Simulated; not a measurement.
Consider the redistribution: `[OH][Ti]([OH])([OH])[Cl]` + `C#[C][Ge]([Cl])([Cl])[Cl]` → `C#[C][Ti]([OH])([OH])[OH]` + `[Cl][Ge]([Cl])([Cl])[Cl]`.

Gas-phase electronic energies from the program, PBE0-D4/def2-TZVP geometries. CCSD(T)/CBS is the MP2 limit (def2-TZVPP, def2-QZVPP) plus CCSD(T) − MP2 in def2-TZVPP, frozen cores. DFT in def2-TZVPP. HSE06 is defined as in plane-wave codes. For Ge, Ti outer-core shells are correlated without core-valence functions, which leaves a few kJ/mol of doubt a bond. Scalar relativity is left out up to krypton. One conformer a species, not always the lowest.

```
             level  ΔE (kJ/mol)  difference from CCSD(T)/CBS
       LDA (SPW92)         76.6                          3.0
            PBE-D4         71.3                         -2.3
         r2SCAN-D4         76.4                          2.8
        r2SCANh-D4         76.3                          2.7
          HSE06-D4         72.9                         -0.7
      CAM-B3LYP-D4         74.7                          1.1
            B2PLYP         77.1                          3.5
               PBE         71.6                         -2.0
              BLYP         70.8                         -2.8
            r2SCAN         76.3                          2.7
RPA@PBE/def2-TZVPP         72.7                         -0.9
       HF/def2-SVP         73.6                          0.0
      MP2/def2-SVP         73.6                          0.0
     CCSD/def2-SVP         63.8                         -9.8
SCS-MP2/def2-TZVPP         77.7                          4.1
     MP2/CBS(def2)         79.0                          5.4
       CCSD(T)/CBS         73.6                            0
```

Largest T1 diagnostic among the species: 0.024, so the coupled-cluster value is less sure than usual.

From BLYP to BHLYP (50 % exact exchange), in def2-TZVPP and without D4, ΔE moves by +3.1 kJ/mol. At CCSD(T), def2-SVP lies −7.6 kJ/mol from the extrapolated value and def2-TZVPP +1.7 kJ/mol. Leaving LDA and LC-ωPBE aside and taking each functional with its dispersion term where it has one, the values, not all of them listed here, spread over 8.9 kJ/mol, from revPBE-D4 to PBE-QIDH. LDA lies +5.1 kJ/mol from PBE without D4.

CCSD(T)/CBS has its own doubt, a few kJ/mol and more with outer-core shells, so smaller differences from it don't rank the levels.

Wall times of runs on species here (5 to 10 atoms): revPBE-D4/def2-TZVPP single point (4 runs), 1.1 to 4.3 s each on 2 to 8 threads; LC-wPBE/def2-TZVPP single point (4 runs), 1.6 to 7.5 s each on 2 to 8 threads; B3LYP-D4/def2-TZVPP single point (4 runs), 4 to 15 s each on 2 to 8 threads; r2SCANh-D4/def2-TZVPP single point (4 runs), 3.5 to 14 s each on 2 to 8 threads; PBE0-D4/def2-TZVP relaxation (4 runs), 8.5 to 38 s each on 2 to 8 threads, plus one NVIDIA H100 GPU for one of the runs; CCSD(T)/def2-TZVPP single point (4 runs), 11 s to 4.9 min each on 2 to 8 threads, plus one NVIDIA H100 GPU for one of the runs. They ran on Arm Neoverse V1 or Intel Xeon 6975P-C (where recorded). Some hosts and some GPUs were shared, and the program was a development build.
